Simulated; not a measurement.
Reactions of CH10BNSi2 (`CBN([SiH3])[SiH3]`).

Computed with an electronic-structure code on PBE0-D4/def2-TZVP structures; ΔE is electronic, products minus reactants. CCSD(T)/CBS adds triple-zeta CCSD(T) − MP2 to the extrapolated MP2 energy (def2 sets, frozen cores). This one scheme is used for every species. Functionals use def2-TZVPP. For Ge outer-core shells are correlated without core-valence functions, which leaves a few kJ/mol of doubt a bond. Scalar relativity is left out up to krypton. One conformer a species, not always the lowest.

```tsv
reaction	r2SCAN-D4 (kJ/mol)	CCSD(T)/CBS(def2) (kJ/mol)
`CBN([SiH3])[SiH3]` + `COB(O)F` → `COB(F)OC` + `BN([SiH3])[SiH3]`	99	97
`CBN([SiH3])[SiH3]` + `B[CH](F)[GeH3]` → `FBN([SiH3])[SiH3]` + `B[CH](C)[GeH3]`	-196	-209
`CBN([SiH3])[SiH3]` + H₂ → `BN([SiH3])[SiH3]` + CH₄	-22	-26
`CBN([SiH3])[SiH3]` → `C[SiH]([SiH3])BN`	80	94
```

Largest T1 diagnostic: 0.013, for `C[SiH]([SiH3])BN`.

Wall-clock times of runs on species here: PBE0-D4/def2-TZVP vibrational analysis (7 runs), 0.15 s to 3.6 min each. They ran on 2 to 4 threads of AMD EPYC 7R13 or Arm Neoverse N1 (where recorded), plus one NVIDIA H100 GPU for one of the runs. Some shared hosts and GPUs; development build.
